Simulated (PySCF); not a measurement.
The PySCF input:
```python
from pyscf import gto, scf, dft, tdscf

mol = gto.M(
    atom='''
Se   -0.03788142    0.31198670    0.23287474
H    -1.25789204    0.78192329   -0.44701709
N     0.34474737   -1.21152168   -0.72914811
H     0.52978846   -1.00778303   -1.70630495
H    -0.39715974   -1.90103617   -0.66038222
''',
    basis='6-31g',
    verbose=4,
)

mf = dft.RKS(mol)
mf.xc = 'wb97x'
mf.kernel()
td = mf.TDA()
td.nstates = 2
td.kernel()
td.analyze()
```

Q: What does this run give for the HOMO-LUMO gap, lowest excitation energy found, HOMO energy, dipole moment, nuclear repulsion energy?

A: 
HOMO-LUMO gap: 11.29 eV
lowest excitation energy found: 5.25 eV
HOMO energy: -9.15 eV
dipole moment: 2.76 D
nuclear repulsion energy: 104.9240 Eh
